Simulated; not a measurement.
Consider the ligand exchange at a B–C bond: `BC([SiH3])=S` + `C=C([SiH3])S` → `BSC(=C)[SiH3]` + `[SiH3]C=S`.

Gas-phase electronic energies from the program, PBE0-D4/def2-TZVP geometries. CCSD(T)/CBS adds triple-zeta CCSD(T) − MP2 to the extrapolated MP2 energy (def2 sets, frozen cores). Functionals use def2-TZVPP. Each species was taken in one conformer, which may not be the lowest. Close contacts that the SMILES don't draw, and that count in the energies: S···B 2.10 Å in `BC([SiH3])=S`.

`BC([SiH3])=S`:

```xyz
9

B     1.394   -0.276   -1.002
C     0.337   -0.230    0.116
Si   -1.332    0.402    0.658
S     1.424   -1.165    0.896
H     2.168    0.631   -1.097
H     1.263   -1.076   -1.883
H    -1.638   -0.053    2.036
H    -2.331   -0.117   -0.309
H    -1.285    1.884    0.585
```

`C=C([SiH3])S`:

```xyz
10

C     0.355    0.362   -1.336
C     0.009    0.399   -0.048
Si   -0.234   -1.196    0.908
S    -0.252    1.863    0.878
H     0.500   -0.585   -1.842
H     0.507    1.261   -1.928
H    -1.619   -1.273    1.439
H     0.710   -1.258    2.054
H     0.020   -2.323   -0.023
H     0.004    2.750   -0.101
```

`BSC(=C)[SiH3]`:

```xyz
12

B    -0.347    1.660    1.611
S     0.970    1.415    0.480
C     0.611   -0.038   -0.461
C     1.505   -0.398   -1.383
Si   -0.944   -1.052   -0.204
H    -0.237    2.613    2.317
H    -1.284    0.926    1.669
H     1.348   -1.279   -1.997
H     2.417    0.167   -1.558
H    -2.162   -0.245   -0.467
H    -1.009   -1.599    1.173
H    -0.867   -2.169   -1.181
```

`[SiH3]C=S`:

```xyz
7

Si    0.125    0.223   -0.759
C    -0.132   -0.214    1.052
S    -0.749   -1.613    1.559
H    -0.321   -0.902   -1.610
H     1.568    0.515   -0.977
H    -0.647    1.458   -1.064
H     0.156    0.532    1.800
```

| level | ΔE (kcal/mol) |
| --- | --- |
| PBE-D4 | -11.1 |
| r2SCAN-D4 | -11.8 |
| PBE | -10.8 |
| r2SCAN | -11.7 |
| HF/def2-TZVPP | -19.4 |
| MP2/def2-QZVPP | -14.2 |
| SCS-MP2/def2-QZVPP | -15.5 |
| CCSD/CBS(def2) | -15.9 |

Problem. What does CCSD(T)/CBS give? (Best estimate.)

Solution. The calculation gave: -15.1 kcal/mol. The listed levels differ from it by 4.0, 3.3, 4.3, 3.4, -4.3, 0.9, -0.4, -0.8 kcal/mol.

Largest T1 diagnostic among the species: 0.020.

From PBE to PBE0 (25 % exact exchange), in def2-TZVPP and without D4, ΔE moves by −1.5 kcal/mol. In def2-TZVPP, CCSD(T) changes the Hartree–Fock value by +4.2 kcal/mol (the triples alone add +0.8 kcal/mol) and MP2 changes it by +5.1 kcal/mol.

CCSD(T)/CBS has its own doubt, a few kJ/mol and more with outer-core shells, so smaller differences from it don't rank the levels.

Wall times of runs on species here (7 to 12 atoms): PBE-D4/def2-TZVPP single point (4 runs), 2 to 3.5 s each on 2 to 4 threads; PBE0-D4/def2-TZVPP single point (4 runs), 2.4 to 4.2 s each on 2 to 4 threads; r2SCAN-D4/def2-TZVPP single point (4 runs), 4.2 to 7.5 s each on 2 to 4 threads; PBE0-D4/def2-TZVP relaxation (4 runs), 29 to 46 s each on 2 to 4 threads; CCSD(T)/def2-TZVPP single point (4 runs), 22 s to 3.3 min each on 2 to 4 threads; PBE0-D4/def2-TZVP vibrational analysis (3 runs), 59 s to 2.9 min each on 2 threads. They ran on Arm Neoverse V1 or Arm Neoverse V2. The hosts were shared with other jobs. The program was a development build.
